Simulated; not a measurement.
CH3AgOSi⁺, that is Ag(CO)(SiH3) with one electron fewer. Charge 1, multiplicity 2. Geometry PBE0-D4/def2-SVP, that of the neutral singlet; atoms count from 1.

```
atom    x (Å)    y (Å)    z (Å)
 Ag1  -0.3859   0.7298  -0.2864
  C2  -1.3406   2.4928  -0.9992
  O3  -1.8505   3.4202  -1.3811
 Si4   0.6945  -1.2875   0.5181
  H5   1.0046  -1.2547   1.9892
  H6   2.0081  -1.5719  -0.1564
  H7  -0.1302  -2.5286   0.3158
```

In the def2 sets Ag takes a core potential; there is no spin–orbit coupling.

(1) Estimate the Mulliken populations from the PBE0/def2-TZVP orbitals of the program.

(2) Where does the spin sit?

(3) And the Mayer bond orders between heavy atoms (over 0.3)?

Results:

(1) 
```json
{"atom": "Ag1", "charge (e)": "0.43", "spin (α − β)": "0.45", "d electrons": "9.79"}
{"atom": "C2", "charge (e)": "0.13", "spin (α − β)": "-0.02", "d electrons": "–"}
{"atom": "O3", "charge (e)": "0.13", "spin (α − β)": "0.00", "d electrons": "–"}
{"atom": "Si4", "charge (e)": "0.07", "spin (α − β)": "0.47", "d electrons": "–"}
{"atom": "H5", "charge (e)": "0.08", "spin (α − β)": "0.03", "d electrons": "–"}
{"atom": "H6", "charge (e)": "0.08", "spin (α − β)": "0.03", "d electrons": "–"}
{"atom": "H7", "charge (e)": "0.08", "spin (α − β)": "0.03", "d electrons": "–"}
```
Mulliken values depend strongly on the basis.

(2) Summed by element: Ag 0.45, C -0.02, O 0.00, Si 0.47, H 0.10, of 1 unpaired in all. Largest on single atoms: Si4 0.47, Ag1 0.45, H6 0.03.

(3) Ag1–C2 0.60 (2.13 Å); Ag1–Si4 0.66 (2.43 Å); C2–O3 2.52 (1.13 Å).
